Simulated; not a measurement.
Reactions of `[OH][GeH2][CH2]Cl`.

Program: an electronic-structure code. Geometries: PBE0-D4/def2-TZVP. ΔE: electronic, gas phase. CCSD(T)/CBS adds triple-zeta CCSD(T) − MP2 to the extrapolated MP2 energy (def2 sets, frozen cores). This one scheme is used for every species. Functionals use def2-TZVPP. B3LYP here is the variant with VWN-RPA as its local correlation; programs differ in this. Elements past krypton have def2 core potentials. For Ge, I, Sn outer-core shells are correlated without core-valence functions, which leaves a few kJ/mol of doubt a bond. Scalar relativity is left out up to krypton. Each species was taken in one conformer, which may not be the lowest.

```tsv
reaction	PBE-D4 (kJ/mol)	B3LYP-D4 (kJ/mol)	ωB97M-V (kJ/mol)	CCSD(T)/CBS(def2) (kJ/mol)
`[OH][GeH2][CH2]Cl` + CH₃SH → `C[S][GeH2][OH]` + `CCl`	-70	-69	-65	-64
`[OH][GeH2][CH2]Cl` + `N[SiH](O)Cl` → `[OH][GeH2][NH][SiH](O)Cl` + `CCl`	-46	-53	-50	-50
`[OH][GeH2][CH2]Cl` + H₂ → `[OH][GeH3]` + `CCl`	-29	-34	-32	-28
`[OH][GeH2][CH2]Cl` + HI → `[OH][GeH2][I]` + `CCl`	-107	-108	-104	-103
`[OH][GeH2][CH2]Cl` + `[CH3][SnH2][F]` → `[CH3][SnH]([F])[CH2]Cl` + `[OH][GeH3]`	5	5	7	3
`[OH][GeH2][CH2]Cl` + `[SnH4]` → `[OH][GeH2][SnH3]` + `CCl`	-59	-58	-50	-54
`[OH][GeH2][CH2]Cl` + H₂O → `[OH][GeH2][OH]` + `CCl`	-49	-55	-53	-47
`[OH][GeH2][CH2]Cl` + `C=N` → `N=[CH][GeH2][CH2]Cl` + H₂O	40	49	50	45
`[OH][GeH2][CH2]Cl` + `CI` → `ClCCI` + `[OH][GeH3]`	17	18	20	19
```

Largest T1 diagnostic: 0.013, for `[SnH4]`.

Wall times of runs on species here (2 to 12 atoms): PBE-D4/def2-TZVPP single point (20 runs), 0.1 to 4.5 s each on 2 to 4 threads, plus one NVIDIA H100 GPU for one of the runs; PBE0-D4/def2-TZVP vibrational analysis (15 runs), 0.15 s to 2.5 min each on 2 to 4 threads. They ran on various AMD EPYC, Arm Neoverse and Intel Xeon processors (where recorded). Some hosts and some GPUs were shared, so the times are rough. The program was a development build.
